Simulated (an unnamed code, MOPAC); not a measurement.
Species: Ag2 (charge 0, singlet). SMILES: [Ag][Ag]
Geometry: optimised at B3LYP-D3(BJ)/def2-TZVP (unnamed code).

Unscaled harmonic wavenumbers (cm⁻¹) in rising order, each level at its own minimum reached from this structure; the order of modes can differ between levels, and a negative number is imaginary. B3LYP-D3(BJ)/def2-TZVP (unnamed code): 176.

PM6 (MOPAC): 166. Zero-point energy 0.2 against 0.3 kcal/mol.

PM7 (MOPAC): 247. Zero-point energy 0.4 against 0.3 kcal/mol.

HF/3-21G (unnamed code): 140. Zero-point energy 0.2 against 0.3 kcal/mol.

HF/LANL2DZ (unnamed code): 149. Zero-point energy 0.2 against 0.3 kcal/mol.
